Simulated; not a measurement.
Reactions of `B[As](C)[SiH3]`.

Computed with an electronic-structure code on PBE0-D4/def2-TZVP structures; ΔE is electronic, products minus reactants. CCSD(T)/CBS is the MP2 limit (def2-TZVPP, def2-QZVPP) plus CCSD(T) − MP2 in def2-TZVPP, frozen cores. This one scheme is used for every species. For As, Ge outer-core shells are correlated without core-valence functions, which leaves a few kJ/mol of doubt a bond. Scalar relativity is left out up to krypton. Each species was taken in one conformer, which may not be the lowest. Close contacts that the SMILES don't draw, and that count in the energies: H···B 1.36 Å in `B[As](C)[SiH3]`.

```
                                                               reaction  CCSD/CBS(def2) (kJ/mol)
           `B[As](C)[SiH3]` + `N[SiH2]F` → `BN[SiH2]F` + `C[AsH][SiH3]`                      -98
             `B[As](C)[SiH3]` + `OB(S)Cl` → `BSB(O)Cl` + `C[AsH][SiH3]`                      -39
      `B[As](C)[SiH3]` + `[NH2][AlH2]` → `B[NH][AlH2]` + `C[AsH][SiH3]`                      -93
`B[As](C)[SiH3]` + `C[O][AlH][NH2]` → `B[NH][AlH][O]C` + `C[AsH][SiH3]`                      -88
           `B[As](C)[SiH3]` + `N=C(O)Cl` → `BOC(=N)Cl` + `C[AsH][SiH3]`                      -68
  `B[As](C)[SiH3]` + `F[CH2][GeH3]` → `B[CH](F)[GeH3]` + `C[AsH][SiH3]`                       14
```

Problem. Give the CCSD(T)/CBS values in the same order. (Estimate.)

Solution. Computed: -87, -31, -83, -80, -57, 22 kJ/mol.

Largest T1 diagnostic: 0.014, for `BOC(=N)Cl`.

Wall-clock times of runs on species here (6 to 12 atoms): PBE0-D4/def2-TZVPP single point (14 runs), 1.5 to 6 s each; PBE0-D4/def2-TZVP vibrational analysis (10 runs), 43 s to 3.9 min each. They ran on 2 to 4 threads of various Arm Neoverse and Intel Xeon processors (where recorded). Some hosts were shared, so the times are rough. The program was a development build.
